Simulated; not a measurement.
Reactions of Cl₃FH₂Si₂ (`F[SiH2][Si](Cl)(Cl)Cl`).

Gas-phase electronic energies from the program, PBE0-D4/def2-TZVP geometries. CCSD(T)/CBS is the MP2 limit (def2-TZVPP, def2-QZVPP) plus CCSD(T) − MP2 in def2-TZVPP, frozen cores. This one scheme is used for every species. Functionals use def2-TZVPP. B3LYP here is the variant with VWN-RPA as its local correlation; programs differ in this. Open shells (•) are unrestricted, without spin–orbit coupling. Elements past krypton have def2 core potentials. For Se, Sn, Te outer-core shells are correlated without core-valence functions, which leaves a few kJ/mol of doubt a bond. Scalar relativity is left out up to krypton. One conformer a species, not always the lowest.

```csv
reaction,LDA (SPW92) (kcal/mol),revPBE-D4 (kcal/mol),B3LYP-D4 (kcal/mol)
`F[SiH2][Si](Cl)(Cl)Cl` + `C=C[Si](F)(Cl)Cl` → `F[SiH2][Si](F)(Cl)Cl` + `C=C[Si](Cl)(Cl)Cl`,1.1,1.2,1.3
`F[SiH2][Si](Cl)(Cl)Cl` + CH₃SH → `CS[Si](Cl)(Cl)Cl` + `F[SiH3]`,-15.6,-15.8,-16.5
`F[SiH2][Si](Cl)(Cl)Cl` + H₂Te → `Cl[Si](Cl)(Cl)[TeH]` + `F[SiH3]`,-12.1,-12.6,-13.6
`F[SiH2][Si](Cl)(Cl)Cl` → `F[Si](Cl)(Cl)Cl` + `[SiH2]`,59.4,53.9,52.1
`F[SiH2][Si](Cl)(Cl)Cl` + H₂Se → `Cl[Si](Cl)(Cl)[SeH]` + `F[SiH3]`,-13.2,-13.4,-14.5
`F[SiH2][Si](Cl)(Cl)Cl` → trichlorosilane + `F[SiH]`,53.0,48.0,45.9
`F[SiH2][Si](Cl)(Cl)Cl` + `N=C=O` → `O=C=N[Si](Cl)(Cl)Cl` + `F[SiH3]`,-19.4,-18.6,-22.9
`F[SiH2][Si](Cl)(Cl)Cl` + `[SiH3]N[SiH3]` → `F[SiH2]N([SiH3])[SiH3]` + trichlorosilane,-18.4,-16.6,-19.7
`F[SiH2][Si](Cl)(Cl)Cl` + `[SiH3][S][SnH3]` → `Cl[Si](Cl)(Cl)[SnH3]` + `F[SiH2]S[SiH3]`,-10.6,-8.6,-8.7
`F[SiH2][Si](Cl)(Cl)Cl` → `Cl[Si](Cl)Cl`• + `F[SiH2]`•,83.3,73.1,75.4
```

Task: Give the CCSD(T)/CBS values in the same order. (Best estimate.)

Result: The calculation gave: 1.2, -17.9, -16.0, 51.6, -16.5, 46.0, -24.1, -22.1, -9.2, 81.0 kcal/mol.

Largest T1 diagnostic: 0.018, for `N=C=O`.

Wall-clock times of runs on species here (3 to 13 atoms): revPBE-D4/def2-TZVPP single point (24 runs), 0.2 to 6.5 s each; PBE0-D4/def2-TZVPP single point (24 runs), 0.25 to 12 s each; B3LYP-D4/def2-TZVPP single point (24 runs), 0.3 to 18 s each; MP2/def2-QZVPP single point (13 runs), 9.5 to 44 s each; PBE0-D4/def2-TZVP relaxation (24 runs), 1.3 s to 2.8 min each; PBE0-D4/def2-TZVP vibrational analysis (24 runs), 0.9 s to 8.5 min each. They ran on 2 to 4 threads of various AMD EPYC, Arm Neoverse and Intel Xeon processors (where recorded). Some hosts were shared with other jobs. The program was a development build.
